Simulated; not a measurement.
Relaxing a trial structure of C4H10Cl2Si

The starting geometry of this gas-phase triplet was optimised with GFN2-xTB as a singlet; its bonds are those of `CC[C@H](C)[SiH](Cl)Cl`.

```xyz
17

C     1.1274   -0.5196    0.5850
C    -0.3481   -0.1483    0.6529
C    -0.7067    1.1635   -0.0602
C    -0.5392    1.0425   -1.5772
Cl   -0.6943    4.3530   -0.0954
Cl    0.1264    2.7101    2.6379
Si    0.2196    2.6942    0.6182
H     1.4650   -0.6010   -0.4448
H     1.7354    0.2252    1.0938
H     1.2898   -1.4795    1.0707
H    -0.6406   -0.0691    1.7023
H    -0.9375   -0.9546    0.2080
H    -1.7779    1.3251    0.1246
H    -1.0990    0.1874   -1.9519
H     0.5044    0.9147   -1.8516
H    -0.9096    1.9362   -2.0734
H     1.6210    2.7683    0.2225
```

**Question.** Where would you expect an optimisation with PBE-D3(BJ)/def2-SVP to take it?

**Answer.** It falls apart into Cl2HSi + C4H9. Contacts that open: C3–Si7 (1.91 → 3.51 Å).

The energy falls by 3.50 eV over 28 steps:

| step | E − E(last) (eV) |
| --- | --- |
| 1 | 3.497 |
| 4 | 1.431 |
| 7 | 0.794 |
| 10 | 0.491 |
| 13 | 0.396 |
| 16 | 0.061 |
| 19 | 0.019 |
| 22 | 0.007 |
| 25 | 0.000 |
| 28 | 0.000 |

Final geometry (Å):

```xyz
17

C     1.0671   -0.5916    0.6195
C    -0.4454   -0.3288    0.6569
C    -0.9217    0.8125   -0.1863
C    -0.4978    0.9983   -1.6026
Cl   -1.0401    4.3818   -0.0043
Cl    0.3801    2.6603    2.6118
Si    0.7419    3.7192    0.8526
H     1.4233   -0.8289   -0.4037
H     1.6298    0.2946    0.9779
H     1.3376   -1.4479    1.2693
H    -0.7646   -0.1599    1.7068
H    -0.9718   -1.2682    0.3402
H    -1.8068    1.3696    0.1623
H    -0.9289    0.2148   -2.2770
H     0.6050    0.9244   -1.7313
H    -0.8211    1.9804   -2.0006
H     1.4496    2.8176   -0.1302
```

The end wasn't checked by frequencies. Open shells are spin-unrestricted. The triplet needn't be the ground state. Run with an electronic-structure code, 2.9 min on 4 threads of Arm Neoverse V2, on a shared host.
